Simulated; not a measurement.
Results at the PBE0-D4/def2-TZVP geometry: size of the dipole moment (ωB97M-V/def2-TZVPP) 1.85 D; LUMO energy (ωB97M-V/def2-TZVPP) 0.10 eV; HOMO energy (ωB97M-V/def2-TZVPP) -8.14 eV.

Problem. Which molecule gave them?
A. `C=C[SiH2][SnH3]`
B. `C[SiH](C)OP`
C. `[SiH3][CH]1[CH2][SnH2]1`
D. `N=C(O)[O][InH2]`

Solution. C. The others give `C[SiH](C)OP`: 0.87, 1.80, -9.25; `C=C[SiH2][SnH3]`: 1.11, 1.17, -9.41; `N=C(O)[O][InH2]`: 3.99, -0.70, -9.42.

Wall-clock time of a run on species here: PBE0-D4/def2-TZVP vibrational analysis, 1.8 min. It ran on one NVIDIA H100 GPU, with 2 threads of AMD EPYC 7R13. Shared host and GPU; development build.
